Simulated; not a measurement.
Results of a calculation; reference values are marked as such.
All-electron atom: Po3+ in [Hg] 6p1 (the NIST ground configuration). Level of theory: scalar-relativistic Kohn-Sham, exchange-only PBE, spin-polarised, spherical densities, finite nucleus; open shells are filled with parallel spins first (spin-orbit coupling, left out, can overturn this in heavy ions); Fermi nuclear charge, rms radius 5.5628 fm (a radial shooting solver on a logarithmic mesh with Libxc functionals).

Radial electron density D(r) = 4 pi r^2 rho(r):

r (bohr)  D(r) (e/bohr)   spin D(r)
0.001266          19.33  -0.0000469
0.001703          28.67  -0.0000649
0.002308          41.82  -0.0000822
0.003103          58.31  -0.0000837
0.004205          78.14  -0.0000298
0.005653          97.64    0.000166
0.007662          113.0    0.000708
0.0103            118.2     0.00191
0.01396           112.5     0.00433
0.01892           104.8     0.00824
0.02544           111.9      0.0125
0.03448           139.5      0.0138
0.04635           160.3     0.00734
0.06282           145.6    -0.00297
0.08446           125.8     0.00151
0.1145            143.9      0.0213
0.1539            143.1      0.0137
0.2086            95.48    0.000216
0.2804            93.55      0.0385
0.38              98.17      0.0170
0.5109            55.82      0.0162
0.6925            30.97       0.117
0.931             24.55      0.0114
1.262             13.50      0.0322
1.696             5.697       0.442
2.299             2.084       0.581
3.091            0.5444       0.279
4.189           0.06711      0.0495
5.632          0.003050     0.00273

D(r) has 4 maxima, at r = 0.0101, 0.0479, 0.133, 0.340 bohr, and minima at 0.0199, 0.0851, 0.241 bohr, inside which lie 1.86, 10.93, 30.04 electrons.

Timing: the calculation behind this took 0.37 s on one thread (processor not recorded).
